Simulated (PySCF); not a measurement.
PySCF input file for ClGeH5OSi, SMILES [GeH3][O][SiH2]Cl, PBE/def2-TZVP. Geometry: PBE0-D3(BJ)/def2-SVP. The structure was generated by enumeration, and PubChem lists no compound with its InChIKey, so it may never have been made. The values are those of a single conformer.

```python
import numpy as np
from pyscf import gto, scf, dft, lo
from pyscf.data import radii
from pyscf.prop.polarizability import rks as pol

mol = gto.M(
    atom='''
    Si    1.54262582    0.19101499   -0.68236417
    Cl    1.61126825    1.00294037    1.23057535
    O     0.04460453   -0.41296950   -0.95480928
    Ge   -1.50184193   -0.47832957   -0.05664976
    H     2.56126554   -0.88886480   -0.74571477
    H     1.85367284    1.28498532   -1.63907496
    H    -1.94805635    0.96009190    0.24839421
    H    -2.47294829   -1.18452023   -1.01060251
    H    -1.28014965   -1.28558628    1.23158217
    ''',
    basis='def2-TZVP',
    charge=0,
    spin=0,
    max_memory=1600,
    verbose=4,
)
mf = dft.RKS(mol, xc='pbe').density_fit(auxbasis='def2-universal-jkfit')
mf.grids.level = 3
mf.conv_tol = 1e-10
mf.max_cycle = 100
mf.kernel()
mf.analyze()

dm = mf.make_rdm1()
dma, dmb = (dm[0], dm[1]) if dm.ndim == 3 else (dm / 2, dm / 2)
S, Zs, sl = mol.intor('int1e_ovlp'), mol.atom_charges(), mol.aoslice_by_atom()[:, 2:]
def atom_sum(d, blocks=sl):
    return np.array([d[p0:p1].sum() for p0, p1 in blocks])
pop = {'Mulliken': (atom_sum(np.diag(dma @ S)), atom_sum(np.diag(dmb @ S)))}
for name, c in (('lowdin', lo.orth_ao(mol, 'lowdin', pre_orth_ao=None)), ('meta_lowdin', lo.orth_ao(mol, 'meta_lowdin'))):
    c = S @ c
    pop[name] = (atom_sum(np.diag(c.T @ dma @ c)), atom_sum(np.diag(c.T @ dmb @ c)))
orbo = mf.mo_coeff[:, mf.mo_occ > 0]
c = S @ lo.vec_lowdin(lo.iao.iao(mol, orbo), S)
ref = lo.iao.reference_mol(mol).aoslice_by_atom()[:, 2:]
pop['IAO'] = (atom_sum(np.diag(c.T @ dma @ c), ref), atom_sum(np.diag(c.T @ dmb @ c), ref))
for name, (a, b) in pop.items():
    print(name, 'charges', (Zs - a - b).round(4), 'spin', (a - b).round(4))
PS, RS = (dma + dmb) @ S, (dma - dmb) @ S
mayer = np.array([[(PS[a:b, c:d] * PS[c:d, a:b].T + RS[a:b, c:d] * RS[c:d, a:b].T).sum() for c, d in sl] for a, b in sl])
c = S @ lo.orth_ao(mol, 'lowdin', pre_orth_ao=None)
wa, wb = c.T @ dma @ c, c.T @ dmb @ c
wiberg = np.array([[2 * (wa[a:b, e:f]**2 + wb[a:b, e:f]**2).sum() for e, f in sl] for a, b in sl])
for i in range(mol.natm):
    for j in range(i):
        if max(mayer[i, j], wiberg[i, j]) > 0.1:
            print(f'bond order {mol.atom_symbol(j)}{j + 1}-{mol.atom_symbol(i)}{i + 1}: Mayer {mayer[i, j]:.3f}, Wiberg (Lowdin) {wiberg[i, j]:.3f}')
# multipoles about the centre of nuclear charge
Zn = np.array([gto.charge(mol.atom_pure_symbol(i)) for i in range(mol.natm)])
O = Zn @ mol.atom_coords() / Zn.sum()
R = mol.atom_coords() - O
with mol.with_common_orig(O):
    r, rr = mol.intor('int1e_r'), mol.intor('int1e_rr').reshape(3, 3, mol.nao, mol.nao)
dip = (Zs @ R - np.einsum('xij,ij->x', r, dma + dmb)) * 2.541746473
q2 = np.einsum('a,ax,ay->xy', Zs, R, R) - np.einsum('xyij,ij->xy', rr, dma + dmb)
quad = (1.5 * q2 - 0.5 * np.trace(q2) * np.eye(3)) * 1.3450342
print('dipole / D', dip.round(4), 'traceless quadrupole (Buckingham) / D A', quad.round(4))
# charges fitted to the electrostatic potential on shells of 1.4 to 2.0 van der Waals radii
rv = radii.VDW[Zn]
leb = dft.LebedevGrid.MakeAngularGrid(50)[:, :3]
pts = np.vstack([p for s in (1.4, 1.6, 1.8, 2.0) for i in range(mol.natm) for p in [mol.atom_coord(i) + s * rv[i] * leb]
                 for p in [p[(np.linalg.norm(p[:, None] - mol.atom_coords(), axis=2) >= s * rv - 1e-6).all(1)]]])
A = 1 / np.linalg.norm(pts[:, None] - mol.atom_coords(), axis=2)
V = A @ Zs - np.hstack([np.einsum('gij,ij->g', mol.intor('int1e_grids', grids=p), dma + dmb) for p in np.array_split(pts, 40)])
n = mol.natm
esp = np.linalg.solve(np.block([[A.T @ A, np.ones((n, 1))], [np.ones((1, n)), np.zeros((1, 1))]]), np.r_[A.T @ V, mol.charge])[:n]
print('ESP charges', esp.round(4))
p = pol.Polarizability(mf)
p.max_cycle_cphf = 60
try:
    alpha = p.polarizability()
except RuntimeError as err:
    print('polarisability failed:', err)
```

Program output:

```
PySCF version 2.14.0

[INPUT] verbose = 4
[INPUT] num. atoms = 9
[INPUT] num. electrons = 76
[INPUT] charge = 0
[INPUT] spin (= nelec alpha-beta = 2S) = 0
[INPUT] symmetry False subgroup None
[INPUT] Mole.unit = angstrom
[INPUT] Symbol           X                Y                Z      unit          X                Y                Z       unit  Magmom
[INPUT]  1 Si     1.542625820000   0.191014990000  -0.682364170000 AA    2.915140312483   0.360966016787  -1.289481398516 Bohr   0.0
[INPUT]  2 Cl     1.611268250000   1.002940370000   1.230575350000 AA    3.044855705707   1.895282618570   2.325450387141 Bohr   0.0
[INPUT]  3 O      0.044604530000  -0.412969500000  -0.954809280000 AA    0.084290345615  -0.780399252799  -1.804328040393 Bohr   0.0
[INPUT]  4 Ge    -1.501841930000  -0.478329570000  -0.056649760000 AA   -2.838069930088  -0.903911884581  -0.107052531422 Bohr   0.0
[INPUT]  5 H      2.561265540000  -0.888864800000  -0.745714770000 AA    4.840090402886  -1.679711033766  -1.409196682343 Bohr   0.0
[INPUT]  6 H      1.853672840000   1.284985320000  -1.639074960000 AA    3.502933992145   2.428270328887  -3.097402772032 Bohr   0.0
[INPUT]  7 H     -1.948056350000   0.960091900000   0.248394210000 AA   -3.681292976720   1.814310745413   0.469397027828 Bohr   0.0
[INPUT]  8 H     -2.472948290000  -1.184520230000  -1.010602510000 AA   -4.673194988311  -2.238418823707  -1.909761964698 Bohr   0.0
[INPUT]  9 H     -1.280149650000  -1.285586280000   1.231582170000 AA   -2.419132236958  -2.429405978698   2.327353001198 Bohr   0.0

nuclear repulsion = 428.316358765887
number of shells = 73
number of NR pGTOs = 312
number of NR cGTOs = 183
basis = def2-TZVP
ecp = {}


******** <class 'pyscf.df.df_jk.DFRKS'> ********
method = DFRKS
initial guess = minao
damping factor = 0
level_shift factor = 0
DIIS = <class 'pyscf.scf.diis.CDIIS'>
diis_start_cycle = 1
diis_space = 8
diis_damp = 0
SCF conv_tol = 1e-10
SCF conv_tol_grad = None
SCF max_cycles = 100
direct_scf = False
[...]
MO #114 energy= 1.72327187678117   occ= 0
MO #115 energy= 1.72777851153546   occ= 0
MO #116 energy= 1.74333772638397   occ= 0
MO #117 energy= 1.74732208821253   occ= 0
MO #118 energy= 1.78697893358831   occ= 0
MO #119 energy= 1.81748749094616   occ= 0
MO #120 energy= 1.84069495913986   occ= 0
MO #121 energy= 1.86188919013866   occ= 0
MO #122 energy= 1.88025646803162   occ= 0
MO #123 energy= 1.88759009301782   occ= 0
MO #124 energy= 1.92613841840509   occ= 0
MO #125 energy= 1.95881824212544   occ= 0
MO #126 energy= 1.96599294581097   occ= 0
MO #127 energy= 1.99483213108623   occ= 0
MO #128 energy= 2.00730655224877   occ= 0
MO #129 energy= 2.02617640735388   occ= 0
MO #130 energy= 2.07617224831091   occ= 0
MO #131 energy= 2.10910309402563   occ= 0
MO #132 energy= 2.11618976200101   occ= 0
MO #133 energy= 2.15613516739219   occ= 0
MO #134 energy= 2.15725922330676   occ= 0
MO #135 energy= 2.18683204753018   occ= 0
MO #136 energy= 2.21244306804586   occ= 0
MO #137 energy= 2.2331129249901    occ= 0
MO #138 energy= 2.23786192252988   occ= 0
MO #139 energy= 2.26027904788744   occ= 0
MO #140 energy= 2.27266154930137   occ= 0
MO #141 energy= 2.34547750346133   occ= 0
MO #142 energy= 2.41072218769975   occ= 0
MO #143 energy= 2.42230034973321   occ= 0
MO #144 energy= 2.44773089450896   occ= 0
MO #145 energy= 2.52744691546749   occ= 0
MO #146 energy= 2.53138678034844   occ= 0
MO #147 energy= 2.54864984262978   occ= 0
MO #148 energy= 2.60355409274569   occ= 0
MO #149 energy= 2.62416204905593   occ= 0
MO #150 energy= 2.74883967732403   occ= 0
MO #151 energy= 2.75296473332071   occ= 0
MO #152 energy= 2.8065419135937    occ= 0
MO #153 energy= 2.80779576888058   occ= 0
MO #154 energy= 2.8249402956926    occ= 0
MO #155 energy= 2.8510786379179    occ= 0
MO #156 energy= 2.86899829240632   occ= 0
MO #157 energy= 3.2922112049088    occ= 0
MO #158 energy= 3.36336807031446   occ= 0
MO #159 energy= 4.19338689845739   occ= 0
MO #160 energy= 4.2069047313281    occ= 0
MO #161 energy= 4.57811402306069   occ= 0
MO #162 energy= 5.01863985128528   occ= 0
MO #163 energy= 5.02571788144137   occ= 0
MO #164 energy= 5.06908136209349   occ= 0
MO #165 energy= 5.07647231529297   occ= 0
MO #166 energy= 5.16476749714475   occ= 0
MO #167 energy= 5.20579100136693   occ= 0
MO #168 energy= 5.24738624809505   occ= 0
MO #169 energy= 5.70666401784455   occ= 0
MO #170 energy= 6.0243444362448    occ= 0
MO #171 energy= 6.09814268632307   occ= 0
MO #172 energy= 6.27753066104005   occ= 0
MO #173 energy= 6.31835415743303   occ= 0
MO #174 energy= 6.43368498178445   occ= 0
MO #175 energy= 6.51580778762131   occ= 0
MO #176 energy= 6.73094428938124   occ= 0
MO #177 energy= 6.93950433112064   occ= 0
MO #178 energy= 10.5457770393223   occ= 0
MO #179 energy= 10.5590180746523   occ= 0
MO #180 energy= 10.6184790374748   occ= 0
MO #181 energy= 11.1873787107223   occ= 0
MO #182 energy= 24.6539868608871   occ= 0
MO #183 energy= 43.2780526895397   occ= 0
 ** Mulliken pop on meta-lowdin orthogonal AOs  **
 ** Mulliken pop  **
pop of  0 Si 1s           1.99998
pop of  0 Si 2s           1.99957
pop of  0 Si 3s           1.01397
pop of  0 Si 4s           0.00623
pop of  0 Si 5s           0.00038
pop of  0 Si 2px          1.99980
pop of  0 Si 2py          1.99980
pop of  0 Si 2pz          1.99979
pop of  0 Si 3px          0.59109
pop of  0 Si 3py          0.79269
pop of  0 Si 3pz          0.61970
pop of  0 Si 4px          0.00988
pop of  0 Si 4py          0.01243
pop of  0 Si 4pz          0.01410
pop of  0 Si 5px          0.00182
pop of  0 Si 5py          0.00087
pop of  0 Si 5pz          0.00061
pop of  0 Si 6px          0.00022
pop of  0 Si 6py          0.00010
pop of  0 Si 6pz          0.00006
pop of  0 Si 3dxy         0.01494
pop of  0 Si 3dyz         0.01076
pop of  0 Si 3dz^2        0.00957
pop of  0 Si 3dxz         0.01416
pop of  0 Si 3dx2-y2      0.01120
pop of  0 Si 4dxy         0.00302
pop of  0 Si 4dyz         0.00280
pop of  0 Si 4dz^2        0.00244
pop of  0 Si 4dxz         0.00156
pop of  0 Si 4dx2-y2      0.00123
pop of  0 Si 4f-3         0.00068
pop of  0 Si 4f-2         0.00058
pop of  0 Si 4f-1         0.00130
pop of  0 Si 4f+0         0.00076
pop of  0 Si 4f+1         0.00038
pop of  0 Si 4f+2         0.00020
pop of  0 Si 4f+3         0.00051
pop of  1 Cl 1s           1.99999
pop of  1 Cl 2s           1.99964
pop of  1 Cl 3s           1.86804
pop of  1 Cl 4s           0.00143
pop of  1 Cl 5s           0.00022
pop of  1 Cl 2px          1.99989
pop of  1 Cl 2py          1.99989
pop of  1 Cl 2pz          1.99987
pop of  1 Cl 3px          1.91123
pop of  1 Cl 3py          1.87881
pop of  1 Cl 3pz          1.61894
pop of  1 Cl 4px          0.00099
pop of  1 Cl 4py          0.00151
pop of  1 Cl 4pz          0.00196
pop of  1 Cl 5px          0.00016
pop of  1 Cl 5py          0.00021
pop of  1 Cl 5pz          0.00054
pop of  1 Cl 6px          0.00011
pop of  1 Cl 6py          0.00012
pop of  1 Cl 6pz          0.00010
pop of  1 Cl 3dxy         0.00085
pop of  1 Cl 3dyz         0.00595
pop of  1 Cl 3dz^2        0.00787
pop of  1 Cl 3dxz         0.00316
pop of  1 Cl 3dx2-y2      0.00067
pop of  1 Cl 4dxy         0.00010
pop of  1 Cl 4dyz         0.00039
pop of  1 Cl 4dz^2        0.00049
pop of  1 Cl 4dxz         0.00034
pop of  1 Cl 4dx2-y2      0.00010
pop of  1 Cl 4f-3         0.00001
pop of  1 Cl 4f-2         0.00013
pop of  1 Cl 4f-1         0.00061
pop of  1 Cl 4f+0         0.00051
pop of  1 Cl 4f+1         0.00021
pop of  1 Cl 4f+2         0.00015
pop of  1 Cl 4f+3         0.00001
pop of  2 O 1s            1.99993
pop of  2 O 2s            1.64791
pop of  2 O 3s            0.00138
pop of  2 O 4s            0.00087
pop of  2 O 5s            0.00010
pop of  2 O 2px           1.52199
pop of  2 O 2py           1.81291
pop of  2 O 2pz           1.76318
pop of  2 O 3px           0.00150
pop of  2 O 3py           0.00532
pop of  2 O 3pz           0.00479
pop of  2 O 4px           0.00147
pop of  2 O 4py           0.00052
pop of  2 O 4pz           0.00051
pop of  2 O 3dxy          0.00130
pop of  2 O 3dyz          0.00135
pop of  2 O 3dz^2         0.00159
pop of  2 O 3dxz          0.00166
pop of  2 O 3dx2-y2       0.00166
pop of  2 O 4dxy          0.00021
pop of  2 O 4dyz          0.00020
pop of  2 O 4dz^2         0.00021
pop of  2 O 4dxz          0.00024
pop of  2 O 4dx2-y2       0.00027
pop of  2 O 4f-3          0.00034
pop of  2 O 4f-2          0.00007
pop of  2 O 4f-1          0.00002
pop of  2 O 4f+0          0.00010
pop of  2 O 4f+1          0.00016
pop of  2 O 4f+2          0.00020
pop of  2 O 4f+3          0.00030
pop of  3 Ge 1s           1.99998
pop of  3 Ge 2s           1.99965
pop of  3 Ge 3s           1.99890
pop of  3 Ge 4s           1.14645
pop of  3 Ge 5s           0.00469
pop of  3 Ge 6s           0.00113
pop of  3 Ge 2px          1.99995
pop of  3 Ge 2py          1.99995
pop of  3 Ge 2pz          1.99995
pop of  3 Ge 3px          1.99978
pop of  3 Ge 3py          1.99982
pop of  3 Ge 3pz          1.99980
pop of  3 Ge 4px          0.57253
pop of  3 Ge 4py          0.87626
pop of  3 Ge 4pz          0.77784
pop of  3 Ge 5px          0.00768
pop of  3 Ge 5py          0.01025
pop of  3 Ge 5pz          0.01064
pop of  3 Ge 6px          0.00019
pop of  3 Ge 6py          0.00018
pop of  3 Ge 6pz          0.00018
pop of  3 Ge 3dxy         1.99904
pop of  3 Ge 3dyz         1.99880
pop of  3 Ge 3dz^2        1.99899
pop of  3 Ge 3dxz         1.99874
pop of  3 Ge 3dx2-y2      1.99877
pop of  3 Ge 4dxy         0.00476
pop of  3 Ge 4dyz         0.00339
pop of  3 Ge 4dz^2        0.00336
pop of  3 Ge 4dxz         0.00402
pop of  3 Ge 4dx2-y2      0.00320
pop of  3 Ge 5dxy         0.00214
pop of  3 Ge 5dyz         0.00095
pop of  3 Ge 5dz^2        0.00130
pop of  3 Ge 5dxz         0.00127
pop of  3 Ge 5dx2-y2      0.00102
pop of  3 Ge 6dxy         0.00068
pop of  3 Ge 6dyz         0.00029
pop of  3 Ge 6dz^2        0.00029
pop of  3 Ge 6dxz         0.00040
pop of  3 Ge 6dx2-y2      0.00047
pop of  3 Ge 4f-3         0.00034
pop of  3 Ge 4f-2         0.00051
pop of  3 Ge 4f-1         0.00058
pop of  3 Ge 4f+0         0.00013
pop of  3 Ge 4f+1         0.00026
pop of  3 Ge 4f+2         0.00058
pop of  3 Ge 4f+3         0.00041
pop of  4 H 1s            1.09113
pop of  4 H 2s            0.00424
pop of  4 H 3s            0.00134
pop of  4 H 2px           0.00198
pop of  4 H 2py           0.00268
pop of  4 H 2pz           0.00019
pop of  5 H 1s            1.09235
pop of  5 H 2s            0.00422
pop of  5 H 3s            0.00137
pop of  5 H 2px           0.00027
pop of  5 H 2py           0.00264
pop of  5 H 2pz           0.00196
pop of  6 H 1s            1.04452
pop of  6 H 2s            0.00420
pop of  6 H 3s            0.00073
pop of  6 H 2px           0.00023
pop of  6 H 2py           0.00223
pop of  6 H 2pz           0.00014
pop of  7 H 1s            1.03796
pop of  7 H 2s            0.00408
pop of  7 H 3s            0.00048
pop of  7 H 2px           0.00089
pop of  7 H 2py           0.00055
pop of  7 H 2pz           0.00106
pop of  8 H 1s            1.04389
pop of  8 H 2s            0.00421
pop of  8 H 3s            0.00072
pop of  8 H 2px           0.00023
pop of  8 H 2py           0.00070
pop of  8 H 2pz           0.00167
 [note: PySCF takes these on meta-Lowdin orbitals]
 ** Mulliken atomic charges  **
charge of    0Si =      0.86084
charge of    1Cl =     -0.30522
charge of    2O =     -0.77226
charge of    3Ge =      0.56951
charge of    4H =     -0.10157
charge of    5H =     -0.10281
charge of    6H =     -0.05204
charge of    7H =     -0.04502
charge of    8H =     -0.05142
Dipole moment(X, Y, Z, Debye): -1.15365, -0.47459, -0.36785
Mulliken charges [ 0.4214 -0.2436 -0.3939  0.2522 -0.0282 -0.0292  0.0081  0.0048  0.0083] spin [0. 0. 0. 0. 0. 0. 0. 0. 0.]
lowdin charges [-0.1857  0.2002 -0.0988  0.3361 -0.0423 -0.0428 -0.0556 -0.0555 -0.0555] spin [0. 0. 0. 0. 0. 0. 0. 0. 0.]
meta_lowdin charges [ 0.8608 -0.3052 -0.7723  0.5695 -0.1016 -0.1028 -0.052  -0.045  -0.0514] spin [0. 0. 0. 0. 0. 0. 0. 0. 0.]
IAO charges [ 0.9868 -0.3277 -0.8182  0.6691 -0.1358 -0.1373 -0.0818 -0.0741 -0.0812] spin [0. 0. 0. 0. 0. 0. 0. 0. 0.]
bond order Si1-Cl2: Mayer 1.135, Wiberg (Lowdin) 1.811
bond order Si1-O3: Mayer 1.271, Wiberg (Lowdin) 1.728
bond order Si1-Ge4: Mayer 0.064, Wiberg (Lowdin) 0.193
bond order O3-Ge4: Mayer 0.939, Wiberg (Lowdin) 1.347
bond order Si1-H5: Mayer 0.920, Wiberg (Lowdin) 0.947
bond order Si1-H6: Mayer 0.920, Wiberg (Lowdin) 0.947
bond order Ge4-H7: Mayer 0.918, Wiberg (Lowdin) 0.970
bond order Ge4-H8: Mayer 0.922, Wiberg (Lowdin) 0.971
bond order Ge4-H9: Mayer 0.918, Wiberg (Lowdin) 0.970
dipole / D [-1.1536 -0.4746 -0.3679] traceless quadrupole (Buckingham) / D A [[ 3.1521 -0.297  -3.31  ]
 [-0.297  -1.2664 -1.6808]
 [-3.31   -1.6808 -1.8857]]
ESP charges [ 0.23   -0.1468 -0.2576  0.2734 -0.0152 -0.0157 -0.0214 -0.0248 -0.0218]
Isotropic polarizability 70.2704851733
Polarizability anisotropy 9.95341649328
 [note: in bohr^3; PySCF takes this from the diagonal elements only. The tensor is not diagonal in these axes (xy 4.37, yz 3.34, xz 0.06), so the true, rotationally invariant anisotropy is larger]
```

The run converged.

Cost: about 120 core-seconds (a rough figure).
